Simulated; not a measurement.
Reactions of GaH3O2Se (`[OH][Ga]([OH])[SeH]`).

Program: an electronic-structure code. Geometries: PBE0-D4/def2-TZVP. ΔE: electronic, gas phase. CCSD(T)/CBS adds triple-zeta CCSD(T) − MP2 to the extrapolated MP2 energy (def2 sets, frozen cores). This one scheme is used for every species, atoms too. DFT in def2-TZVPP. Open shells (•) are unrestricted, without spin–orbit coupling. Spin–orbit coupling would lower the free atoms: a little for O; clearly for Ga, Se. Elements past krypton have def2 core potentials. For Br, Ga, In, Se, Zr outer-core shells are correlated without core-valence functions, so the limit isn't a true one: a few kJ/mol of doubt a bond, and 10 to 20 or more in all where bonds break to atoms. Scalar relativity is left out up to krypton. One conformer a species, not always the lowest.

| reaction | ωB97M-V (kJ/mol) | ωB97X-V (kJ/mol) | CCSD/CBS(def2) (kJ/mol) | B2PLYP (kJ/mol) | CCSD(T)/CBS(def2) (kJ/mol) |
| --- | --- | --- | --- | --- | --- |
| `[OH][Ga]([OH])[SeH]` + `O[SiH2]C=S` → `S=C[SiH2][SeH]` + `[OH][Ga]([OH])[OH]` | 86 | 83 | 82 | 84 | 81 |
| `[OH][Ga]([OH])[SeH]` + NH₃ → `[NH2][Ga]([OH])[OH]` + H₂Se | 68 | 66 | 65 | 68 | 67 |
| `[OH][Ga]([OH])[SeH]` + `[CH3][In]([Cl])[Cl]` → `[CH3][In]([Cl])[SeH]` + `[OH][Ga]([OH])[Cl]` | -7 | -7 | -8 | -8 | -8 |
| `[OH][Ga]([OH])[SeH]` + HCl → `[OH][Ga]([OH])[Cl]` + H₂Se | -15 | -17 | -12 | -15 | -10 |
| `[OH][Ga]([OH])[SeH]` → `[OH][Ga][OH]`• + `[SeH]`• | 325 | 336 | 343 | 320 | 351 |
| `[OH][Ga]([OH])[SeH]` + H₂ → `[OH][GaH][SeH]` + H₂O | 31 | 33 | 30 | 36 | 34 |
| `[OH][Ga]([OH])[SeH]` + `CO[SiH2]F` → `C[O][Ga]([OH])[OH]` + `F[SiH2][SeH]` | 101 | 98 | 100 | 101 | 99 |
| `[OH][Ga]([OH])[SeH]` + HBr → `[OH][Ga]([OH])[Br]` + H₂Se | -26 | -27 | -24 | -25 | -22 |
| `[OH][Ga]([OH])[SeH]` + `[F][Zr]([SeH])([SeH])[SeH]` → `[SeH][Zr]([SeH])([SeH])[SeH]` + `[OH][Ga]([OH])[F]` | 102 | 105 | 94 | 90 | 89 |
| `[OH][Ga]([OH])[SeH]` → Ga• + 3 H• + 2 O• + Se• | 2242 | 2262 | 2239 | 2224 | 2288 |

Largest T1 diagnostic: 0.017, for `[OH][Ga][OH]`•.

Wall times of runs on species here (2 to 10 atoms): PBE0-D4/def2-TZVPP single point (24 runs), 0.05 to 5.5 s each on 2 to 4 threads, plus one NVIDIA H100 GPU for 2 of the runs; PBE0-D4/def2-TZVP vibrational analysis (22 runs), 0.15 s to 3.7 min each on 2 to 4 threads, plus one NVIDIA H100 GPU for 3 of the runs. They ran on various AMD EPYC and Arm Neoverse processors (where recorded). Some hosts and some GPUs were shared, and the program was a development build.
